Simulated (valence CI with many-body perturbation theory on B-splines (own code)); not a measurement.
# Cf XVII: calculated level list

Method: valence CI with perturbative core correlation (CI+MBPT): four valence electrons over a frozen Dirac-Fock core [Xe] 4f14 5d10, a basis of 7 s, 7 p, 7 d, 7 f, 4 g, 2 h functions for each j, with the one-electron correlation potential Σ1, the two-electron term Σ2, the three-electron term Σ3, Breit, model QED; selected CI, second order for the rest, scaled by the run's own slope (own B-spline code, finite nucleus).

No measured spectrum was set against this ion. As an estimate, terms of the open shell hold to a few per cent of their energy, and close levels can change places; configurations with another count of f electrons can be misplaced by thousands of cm⁻¹. Among the levels kept, up to 270 cm⁻¹ of a level comes from second order outside the variational space, and about a tenth of that is noise between levels of different J, which matters for small intervals.

Levels 181 to 217 of 217, with energies above the lowest level, (5f5/2 6s^2 6p1/2) J=3. "Leading %" is the weight of the configuration and term that name the level; weights of strongly mixed levels are sums over their largest components and can fall short. In the jj column 3d3/2^4 stands for four electrons in 3d with j = 3/2. Lifetimes count E1, E2, E3, M1 and M2 decay at the calculated energies, and are blank where another channel may lead or the interval is too uncertain; long ones can be off by a factor of two.

```
No.  Configuration  Term  J  E (cm⁻¹)  Leading %                   Leading jj  Lifetime      g
181          6s6p³   ³P°  2    443300         21      6s 6p1/2^2 6p3/2 (46 %)    232 ps  1.390
182        5f6s6p²   ⁵F°  5    443670         27  5f5/2 6s 6p1/2 6p3/2 (45 %)    327 ps  1.203
183        5f²6s6p   ⁵I°  7    444940         64  5f5/2 5f7/2 6s 6p3/2 (82 %)   34.8 ns  1.203
184        5f6s6p²   ⁵D°  4    445180         23  5f7/2 6s 6p1/2 6p3/2 (51 %)    163 ps  1.194
185        5f²6s6p   ⁵F°  3    445390         24      5f5/2^2 6s 6p3/2 (33 %)    319 ps  1.203
186        5f6s6p²   ⁵D°  2    446100         13  5f5/2 6s 6p1/2 6p3/2 (50 %)    212 ps  1.183
187        5f²6s6p   ⁵D°  1    447610         35  5f5/2 5f7/2 6s 6p3/2 (51 %)   66.9 ps  0.911
188        5f²6s6p   ³H°  4    449030         26  5f5/2 5f7/2 6s 6p3/2 (55 %)   85.2 ps  1.023
189        5f²6s6p   ⁵G°  5    449270         35  5f5/2 5f7/2 6s 6p3/2 (74 %)    557 ps  1.165
190        5f²6s6p   ⁵G°  4    449860         27  5f5/2 5f7/2 6s 6p3/2 (60 %)    274 ps  1.133
191        5f²6s6p   ⁵G°  3    451990         16  5f7/2 6s 6p1/2 6p3/2 (31 %)   39.3 ps  1.025
192        5f6s6p²   ⁵D°  2    453280         16  5f7/2 6s 6p1/2 6p3/2 (33 %)    123 ps  1.028
193        5f²6s6p   ³G°  3    453510         28  5f5/2 5f7/2 6s 6p3/2 (61 %)   61.2 ps  0.987
194        5f²6s6p   ⁵D°  0    453800         37  5f5/2 6s 6p1/2 6p3/2 (56 %)    745 ps       
195        5f²6s6p   ⁵F°  4    454120         26  5f5/2 5f7/2 6s 6p3/2 (59 %)   72.7 ps  1.158
196        5f6s6p²   ³P°  1    454530         25  5f5/2 6s 6p1/2 6p3/2 (52 %)   56.2 ps  0.976
197        5f²6s6p   ⁵G°  5    454620         25  5f5/2 5f7/2 6s 6p3/2 (67 %)   1.22 ns  1.222
198        5f²6s6p   ³I°  6    456350         38  5f5/2 5f7/2 6s 6p3/2 (44 %)    799 ps  1.126
199        5f²6s6p   ⁵I°  8    456400         95      5f7/2^2 6s 6p3/2 (67 %)   10.6 μs  1.243
200        5f²6s6p   ⁵D°  2    457940         20  5f5/2 5f7/2 6s 6p3/2 (53 %)   48.2 ps  1.065
201        5f²6s6p   ³G°  5    458900         40  5f5/2 5f7/2 6s 6p3/2 (78 %)    371 ps  1.150
202        5f²6s6p   ³F°  3    459530         24  5f5/2 5f7/2 6s 6p3/2 (66 %)   77.9 ps  1.119
203        5f²6s6p   ³G°  4    461290         20  5f5/2 5f7/2 6s 6p3/2 (45 %)   54.3 ps  1.078
204         6s²6p²    ¹S  0    461360         69          6s^2 6p3/2^2 (98 %)   1.26 μs       
205        5f²6s6p   ⁵D°  4    461910         19  5f5/2 5f7/2 6s 6p3/2 (44 %)   76.2 ps  1.182
206          5f³6p    ⁵K  5    462770         50         5f5/2^3 6p1/2 (92 %)    158 ps  0.772
207        5f²6s6p   ³F°  2    463390         20  5f5/2 5f7/2 6s 6p3/2 (52 %)   90.9 ps  0.921
208        5f6s6p²   ³H°  6    464120         22  5f5/2 5f7/2 6s 6p3/2 (55 %)    407 ps  1.153
209        5f²6s6p   ³I°  5    465130         34      5f5/2^2 6s 6p3/2 (47 %)   26.2 ps  0.999
210        5f6s6p²   ³H°  4    465190         21  5f5/2 6s 6p1/2 6p3/2 (50 %)   28.9 ps  1.057
211        5f²6s6p   ³P°  1    465300         22  5f5/2 5f7/2 6s 6p3/2 (53 %)   41.9 ps  1.235
212        5f²6s6p   ⁵S°  2    465370         24  5f5/2 5f7/2 6s 6p3/2 (38 %)    143 ps  1.525
213        5f²6s6p   ⁵G°  6    465770         50      5f7/2^2 6s 6p3/2 (55 %)    574 ps  1.254
214        5f6s6p²   ³G°  3    467770         35  5f5/2 6s 6p1/2 6p3/2 (52 %)   17.5 ps  0.929
215        5f²6s6p   ³I°  7    469080         69  5f5/2 5f7/2 6s 6p3/2 (69 %)    589 ps  1.167
216        5f²6s6p   ⁵D°  4    469280         17  5f5/2 5f7/2 6s 6p3/2 (35 %)   52.8 ps  1.141
217        5f6s6p²   ³F°  2    469640         36  5f5/2 6s 6p1/2 6p3/2 (42 %)   45.4 ps  1.104
```

Where two levels of one J and parity lie close, their mixing, g and order are uncertain.

Time and hardware: the run behind this took 5.9 min of wall time on one thread of Intel Xeon at 2.3 GHz. The host was shared with other jobs, which can slow a run.
